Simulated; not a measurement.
Results of a calculation; reference values are marked as such.
Species: the actinium ion Ac60+. Configuration: [Ar] 3d10 4s1. Level of theory: non-relativistic Kohn-Sham, TPSS, spin-polarised, spherical densities, point nucleus; open shells are filled with parallel spins first (spin-orbit coupling, left out, can overturn this in heavy ions); meta-GGA in the generalised Kohn-Sham scheme; relativity is left out, which matters for an element this heavy (a radial shooting solver on a logarithmic mesh with Libxc functionals).

Unscreened Slater integrals over Kohn-Sham orbitals (eV). They are taken over the spin-up orbitals. Empty in this configuration: 4p.

integral    value
F0(4s,4s)  73.848
F0(4s,3d)  93.346
G2(4s,3d)  8.4391
F0(4s,3p)  91.046
G1(4s,3p)  9.5336
F0(4s,3s)  90.013
G0(4s,3s)  7.1651
F0(4s,4p)  74.489
G1(4s,4p)  49.646
F0(3d,3d)  173.24
F2(3d,3d)  89.619
F4(3d,3d)  57.984
F0(3d,3p)  157.93
F2(3d,3p)  75.432
G1(3d,3p)  78.125
G3(3d,3p)  52.853
F0(3d,3s)  152.49
G2(3d,3s)  55.127
F0(3d,4p)  95.267
F2(3d,4p)  27.901
G1(3d,4p)  8.9973
G3(3d,4p)  9.1505
F0(3p,3p)  148.95
F2(3p,3p)  75.176
F0(3p,3s)  144.47
G1(3p,3s)  92.202
F0(3p,4p)  92.804
F2(3p,4p)  30.518
G0(3p,4p)  8.1402
G2(3p,4p)  9.8935
F0(3s,3s)  140.84
F0(3s,4p)  91.560
G1(3s,4p)  8.0880
F0(4p,4p)  75.218
F2(4p,4p)  39.044

The calculation behind this needed 0.12 s (wall time) on one thread (processor not recorded).
